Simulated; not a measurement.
Results of a calculation; reference values are marked as such.
All-electron atom: I I in [Kr] 4d10 5s2 5p5. Code: a radial shooting solver on a logarithmic mesh with Libxc functionals. Model: scalar-relativistic Kohn-Sham, BLYP, spin-polarised, spherical densities, finite nucleus; open shells are filled with parallel spins first (spin-orbit coupling, left out, can overturn this in heavy ions); Fermi nuclear charge, rms radius 4.75 fm.

Normalised radial functions P(r) = r R(r), r in bohr:

| r | 4p down | 5s up |
|---|---|---|
| 0.001456 | 0.0024 | 0.0325 |
| 0.001941 | 0.0040 | 0.0412 |
| 0.002589 | 0.0067 | 0.0518 |
| 0.003453 | 0.0110 | 0.0642 |
| 0.004643 | 0.0184 | 0.0785 |
| 0.006193 | 0.0303 | 0.0930 |
| 0.00826 | 0.0493 | 0.1062 |
| 0.01102 | 0.0789 | 0.1148 |
| 0.01469 | 0.1236 | 0.1138 |
| 0.0196 | 0.1875 | 0.0967 |
| 0.02614 | 0.2718 | 0.0570 |
| 0.03486 | 0.3691 | -0.0080 |
| 0.0465 | 0.4557 | -0.0905 |
| 0.06201 | 0.4838 | -0.1647 |
| 0.08271 | 0.3869 | -0.1860 |
| 0.1112 | 0.1046 | -0.1063 |
| 0.1483 | -0.3085 | 0.0681 |
| 0.1978 | -0.6654 | 0.2426 |
| 0.2638 | -0.6716 | 0.2554 |
| 0.3519 | -0.1607 | 0.0209 |
| 0.4694 | 0.6500 | -0.3106 |
| 0.626 | 1.2312 | -0.4105 |
| 0.8349 | 1.2149 | -0.0962 |
| 1.114 | 0.7670 | 0.4304 |
| 1.485 | 0.3162 | 0.7871 |
| 1.997 | 0.0778 | 0.7769 |
| 2.663 | 0.0112 | 0.5114 |
| 3.552 | 0.0008 | 0.2316 |
| 4.738 | 0.0000 | 0.0698 |
| 6.319 | 0.0000 | 0.0128 |
| 8.428 | 0.0000 | 0.0012 |

4p down: eigenvalue -127.23 eV, 2 radial nodes at r = 0.120, 0.374 bohr, <r> = 0.792 bohr, 90 % of the charge inside 1.16 bohr. 5s up: eigenvalue -17.532 eV, 4 radial nodes at r = 0.0338, 0.134, 0.358, 0.882 bohr, <r> = 1.96 bohr, 90 % of the charge inside 2.87 bohr.

The run behind this took 0.29 s of wall time on one thread (processor not recorded).
